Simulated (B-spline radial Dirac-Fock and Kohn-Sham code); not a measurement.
# EELS cross sections of the Ts P2 (6p1/2) edge

System: atomic tennessine, configuration [Rn] 5f14 6d10 7s2 7p5 (predicted ground configuration). Method: the first Born approximation with generalised oscillator strengths from a Dirac-Hartree-Slater potential (longitudinal and transverse terms; continuum final states only, so no white lines or fine structure). Computed with a radial atomic solver. The edge is taken at 167.7 eV (orbital energy of the model).

Input of the calculation (task.json; shells as n, l, electrons):

```json
{"items": [{
  "Z": 117,
  "q": 0,
  "cfg": [[1, 0, 2], [2, 0, 2], [2, 1, 6], [3, 0, 2], [3, 1, 6], [3, 2, 10], [4, 0, 2], [4, 1, 6], [4, 2, 10], [4, 3, 14], [5, 0, 2], [5, 1, 6], [5, 2, 10], [5, 3, 14], [6, 0, 2], [6, 1, 6], [6, 2, 10], [7, 0, 2], [7, 1, 5]],
  "A": 294,
  "rrms": 6.1289,
  "do": "eels",
  "beams": [[60, 50], [60, 100], [80, 5], [80, 100], [100, 5], [100, 10], [100, 50], [100, 100], [120, 50], [120, 100], [200, 5], [200, 50], [200, 100], [300, 100]]
}]}
```

Command: `python xray2_run.py task.json out`

Generalised oscillator strength df/dE of the whole subshell in 10⁻³ per eV, against momentum transfer:

```tsv
q (1/a₀)	6 eV above	15 eV above	150 eV above	200 eV above
0.0400	9.56	7.98	1.60	1.04
0.0695	9.57	8.00	1.60	1.04
0.121	9.61	8.07	1.61	1.05
0.210	9.72	8.26	1.63	1.06
0.365	10.0	8.80	1.70	1.10
0.634	10.8	10.2	1.92	1.23
1.10	12.0	12.9	2.58	1.65
1.91	10.4	13.1	4.34	2.98
3.33	3.32	4.54	5.07	5.09
5.78	0.173	0.253	1.07	1.63
10.0	0.00866	0.0142	0.0425	0.0414
17.5	0.000158	0.000386	0.00278	0.00308
30.3	2.19e-05	3.41e-05	6.86e-05	7.88e-05
```

As q goes to zero the values tend to the optical oscillator strength. At 200 eV above the edge the largest value on this grid is at q = 3.33 per a₀; a free electron at rest would take up the loss of 368 eV at q = 5.20 per a₀, where the Bethe ridge forms once the loss is well above the edge energy.
